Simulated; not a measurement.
Species: WO, charge 0, triplet. WO (SMILES [O]=[W], triplet).
B3LYP-D3(BJ)/def2-TZVP minimum from the program:
```xyz
2

W      0.0000     0.0000    -0.1621
O      0.0000     0.0000     1.4990
```
Charge 0, spin multiplicity 3.

Quantity: atomisation energy (electronic, to ground-state atoms), in kcal/mol. Radicals and triplets start from unrestricted determinants; spin-orbit coupling is neglected. Correlated methods leave the cores frozen (noble-gas shells, and filled d and f shells in the p block). Past Kr the def2 sets carry scalar-relativistic core potentials. CBS(X,Y): correlation extrapolated as X^-3, Hartree-Fock from the larger set. A bracket is a step between two methods taken in the basis named. The UHF reference of OW ([O]=[W], triplet) is spin-contaminated (<S^2> up to 0.50 over the pure value in the sets run). The UHF reference of W ([W], quintet) is spin-contaminated (<S^2> up to 0.26 over the pure value in the sets run). The determinant of OW ([O]=[W], triplet) is a saddle point of the SCF energy; a lower one exists, which strains HF and MP2.

CCSD(T)/CBS(def2-TZVPP,def2-QZVPP) + [CCSDT(Q) - CCSD(T)]/def2-QZVPP + [CCSDTQ - CCSDT(Q)]/def2-SVP gives 171.4 kcal/mol.

Problem. What does PBE/def2-TZVPD give here, and how do the other levels compare?

Solution. PBE gives 183.7 kcal/mol, 12.3 kcal/mol above it. Differences of the others: r2SCAN/def2-TZVPD -7.2; B3LYP/def2-TZVPD -3.9; PBE0/def2-TZVPD -8.7; B2PLYP/def2-TZVPD 1.5; CCSD(T)/CBS(def2-TZVPP,def2-QZVPP) -0.4 kcal/mol.
